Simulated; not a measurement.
## Which is lower?

The two ends of one reaction step of CH6GaNO, closed shell (PBE0-D4/def2-TZVP).

A:

Ga1  (-0.856, -0.280, 0.277)
O2  (0.700, 0.247, -0.421)
C3  (1.838, 0.509, 0.352)
N4  (-2.131, -0.534, -0.973)
H5  (-1.968, -0.391, -1.954)
H6  (-1.017, -0.477, 1.809)
H7  (1.679, 0.355, 1.429)
H8  (2.663, -0.143, 0.043)
H9  (2.160, 1.547, 0.210)
H10  (-3.069, -0.832, -0.774)
(Å)

B:

```
atom    x (Å)    y (Å)    z (Å)
 Ga1  -1.4447  -0.4224   0.7226
  O2   0.5037  -0.5911  -0.0914
  C3   1.5164   0.3968   0.0347
  N4  -1.8246  -0.1893  -0.9535
  H5  -0.0367  -0.4512  -0.9230
  H6  -1.2841  -0.5748   2.2434
  H7   1.9156   0.3407   1.0472
  H8   2.3227   0.1968  -0.6744
  H9   1.1172   1.3996  -0.1436
 H10  -2.7854  -0.1053  -1.2620
```

Computed with an electronic-structure code (basis: def2-TZVPP); correlated methods freeze the cores. Filled d shells of the heavier atoms are correlated. The def2 sets are not built for correlating such inner shells, so the correlated values are less sure here. B3LYP uses VWN-RPA correlation.

(1) Which structure is lower at CCSD(T), and by how much? (To be estimated.)

No T1 diagnostic of these runs exceeds 0.018.

## Answers

(1) Computed: A, by 49.29 kcal/mol (electronic energy, against the other). By their contacts, A is CH₆GaNO ([CH3][O][GaH][NH2]) and B is CH₆GaNO ([CH3][OH][GaH][NH]).

All methods give the same order:

| method | E(B) − E(A) (kcal/mol) |
| --- | --- |
| SPW92 | 43.43 |
| PBE-D4 | 44.29 |
| BLYP-D4 | 44.36 |
| r2SCAN-D4 | 48.36 |
| B97M-V | 49.51 |
| PBE0-D4 | 49.87 |
| B3LYP-D4 | 48.99 |
| r2SCAN0-D4 | 52.21 |
| BHLYP-D4 | 55.21 |
| CAM-B3LYP-D4 | 51.97 |
| wB97X-V | 53.18 |
| wB97M-V | 50.84 |
| B2PLYP | 48.84 |
| PBE-QIDH | 51.94 |
| RPA on PBE | 47.30 |
| HF | 63.93 |
| MP2 | 48.22 |
| CCSD | 52.39 |
| CCSD(T) | 49.29 |

Labels in which every atom is bracketed show which atoms are joined, not bond orders.

For scale, one of the runs: CCSD(T)/def2-TZVPP, 225 basis functions (an equivalent command: `dft run in.yaml --threads 4`). Hardware: 4 CPU threads, shared host. Wall time 70 s; peak host memory 3.8 GiB.
